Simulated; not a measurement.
The numbers below are computed, except where a source is named.
Question: No LXXVI, 27 electrons, occupied as [Ar] 3d9. Level of theory: non-relativistic Kohn-Sham, LDA (Slater exchange, Perdew-Wang correlation), spin-unpolarised, spherical densities, point nucleus; relativity is left out, which matters for an element this heavy (a radial shooting solver on a logarithmic mesh with Libxc functionals). Some entries of the table are withheld. Estimate them.

orbital  occ.  eigenvalue (eV)  <r> (bohr)
1s          2        -129762.0         (1)
2s          2              (2)     0.06156
2p          6        -26658.98     0.05183
3s          2        -10584.66      0.1479
3p          6        -10304.12      0.1395
3d          9        -9800.050      0.1199

Answer: 
(1) 1s <r> (bohr): 0.01482
(2) 2s eigenvalue (eV): -27262.40

Run time: the run behind this took 0.05 s of wall time on one thread (processor not recorded).
